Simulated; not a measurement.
Be IV, configuration 1s0.75 2s0.25 (fractional occupations, a model configuration).

Calculated with a radial shooting solver on a logarithmic mesh with Libxc functionals: non-relativistic Kohn-Sham, PBEsol, spin-polarised, spherical densities, point nucleus; open shells are filled with parallel spins first.

Energy parts (eV):
total: -177.243
kinetic: 177.072
electron-nucleus: -353.872
Hartree: 23.730
exchange-correlation: -24.173

Orbitals (lengths in bohr, moments of r in powers of bohr; r(max) is where P^2 peaks; r(90%) holds 90 % of the orbital's charge):
[
 {"orbital": "1s up", "occ.": "0.75", "eigenvalue (eV)": "-199.6063", "r(90%)": "0.664", "r(max)": "0.2474"},
 {"orbital": "2s up", "occ.": "0.25", "eigenvalue (eV)": "-42.8073", "r(90%)": "2.44", "r(max)": "1.382"}
]

The highest occupied level is 2s up at -42.807 eV. Summed over all electrons, <r^2> = 0.8863 bohr^2, which gives a Langevin (diamagnetic) susceptibility term of -0.702 x 10^-6 cm^3/mol.

Time and hardware: the calculation behind this took 0.06 s on one thread (processor not recorded).
